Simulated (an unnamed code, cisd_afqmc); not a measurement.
Species: SeCl, charge 1, singlet. A triplet may lie lower; no result for it is given here. SeCl+ (SMILES [Se+]Cl).
B3LYP-D3(BJ)/def2-TZVP minimum from the unnamed code:
```xyz
2

Se     0.0000     0.0000    -0.6808
Cl     0.0000     0.0000     1.3615
```
Charge +1, spin multiplicity 1.

Total energies in def2-SVP, 12 correlated electrons, 19 frozen orbitals. UHF or UKS for unpaired electrons; spin-orbit terms are left out. Cores are frozen in correlated methods (noble-gas shells, and filled d and f shells in the p block). No relativity. AFQMC/CISD: phaseless, guided by CISD from CCSD amplitudes; bars are statistical, one sigma. Outlying blocks are dropped, and bars are widened where a walk drifts. Over all cases where full CI ran beside it in this data, AFQMC minus full CI had a median of +0.1 mEh and passed +0.4 mEh in a tenth of the cases. The T1 diagnostic of ClSe+ (Cl[Se+], singlet) reaches 0.032 in the sets run. The restricted determinant of ClSe+ (Cl[Se+], singlet) is unstable towards broken spin symmetry in at least one set run. The spin of ClSe+ (Cl[Se+], singlet) was assumed, and its determinant is the lowest Hartree-Fock solution found. One closed-shell determinant describes this singlet poorly: the largest double amplitude is 0.16 in CCSD, 0.71 in CCSDT and 0.96 in CCSDTQ. The coupled-cluster equations may have other roots, and the rows may not all describe the same state, so their differences are no measure of how these methods do on single-reference molecules.

The bar of a AFQMC/CISD walk is widened from 0.40 to 1.05 mEh, since its halves differ by 2.10 mEh.

```csv
method,program,energy (Eh),minus CCSDTQ (mEh)
HF,unnamed code,-2858.49823,287.46
MP2,unnamed code,-2858.73552,50.17
CCSD,unnamed code,-2858.76421,21.48
CCSD(T),unnamed code,-2858.77635,9.33
CCSDT(Q),unnamed code,-2858.78630,-0.62
CCSDTQ,unnamed code,-2858.78568,0.00
AFQMC/CISD,cisd_afqmc,-2858.7797 ± 0.0011,6.0 ± 1.1
```

Rough core times of the unnamed code's runs on a shared machine: CCSD(T) under 20 s, CCSDT(Q) 40 s, CCSDTQ 10 min.
